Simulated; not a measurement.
The gradient vanishes at this geometry of Se2Zn2.

```xyz
4

Zn    -0.0364     0.0627     1.5417
Se     1.4672    -0.0484    -0.5478
Zn    -0.7392     1.2807    -0.4464
Se    -0.6916    -1.2950    -0.5475
```
Charge 0, spin multiplicity 1.

Problem. Is this stationary point a minimum or a saddle point for PBE-D3(BJ)/def2-TZVP, restricted? Give the evidence from the Hessian.

Solution. First-order saddle, 68i cm⁻¹. Modes (cm⁻¹): 68i, 63, 131, 163, 221, 268. The lowest imaginary mode moves mainly Zn3, Zn1, Se4, Se2. Stepping along it and relaxing lowers the energy by 22.8 kcal/mol: the atoms rearrange to a network that is planar, 4 bonds (2 Se with 2 neighbours, 2 Zn with 2 neighbours), and the point group is then C2v (minimum). The finite-difference Hessian keeps the D3 coordination weights fixed. Another start of this set ends 24.6 kcal/mol lower than the final point (planar, 5 bonds (2 Se with 2 neighbours, 2 Zn with 3 neighbours); D2h). The multiplicity was held at 1; other spin states were not compared, and one may lie lower.
